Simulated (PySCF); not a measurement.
Molecule: `InChI=1S/C4H11NOSi/c6-7-5-3-1-2-4-5/h6H,1-4,7H2`.

Bonds (- single, = double, # triple, : aromatic): O1-Si2, Si2-N3, N3-C4, C4-C5, C5-C6, C6-C7, C7-N3. O1 carries H8; Si2 carries H9, H10; C4 carries H11, H12; C5 carries H13, H14; C6 carries H15, H16; C7 carries H17, H18.

Frames of a GFN2-xTB Langevin trajectory at 200 K; GIAO PBE0/pcSseg-1 shieldings in PySCF 2.14.0 with density-fitted response routines, gas phase, non-relativistic; equivalent atoms averaged within each frame.

Chemical shifts δ = σref − σ; H2O for $^{17}$O (σref 336.08); $^{29}$Si (σref 349.16) and $^{13}$C (σref 186.93) and $^{1}$H (σref 31.72) against TMS; $^{15}$N (σref 267.73) against NH3, all at this level. The references are static minima.

Question: How do the shifts (ppm) fluctuate along the trajectory?

Answer: 
```csv
time (fs),O1,Si2,N3,C4/C7,C5/C6,H9/H10,H11/H12/H17/H18,H13/H14/H15/H16,H8
250,38.3,-32.7,73.9,49.5,27.6,4.88,3.00,1.58,1.54
425,26.2,-40.2,55.4,51.1,28.3,5.37,3.16,1.84,0.90
625,14.3,-42.7,58.9,52.5,28.5,4.86,3.11,2.00,1.28
800,19.3,-28.4,63.0,52.8,26.5,5.07,3.54,1.72,-1.12
1000,47.0,-29.1,78.6,54.1,27.9,4.74,3.48,1.83,1.59
mean of frames,29.0,-34.6,66.0,52.0,27.8,4.98,3.26,1.79,0.84
standard deviation,13.5,6.5,9.9,1.7,0.8,0.24,0.24,0.15,1.13
```

5 frames give an uncertainty of the mean of about the standard deviation over 2.2 at best, since frames this close in time may not be independent; classical motion lacks zero-point vibration, and the reference would need the same averaging.

Time and hardware: 5 timed runs behind this (PBE0/pcSseg-1 NMR shielding; inputs of 18 atoms) took 12 s of wall time each, on one thread of AMD EPYC 9R45. The hosts were shared, so the times are rough.
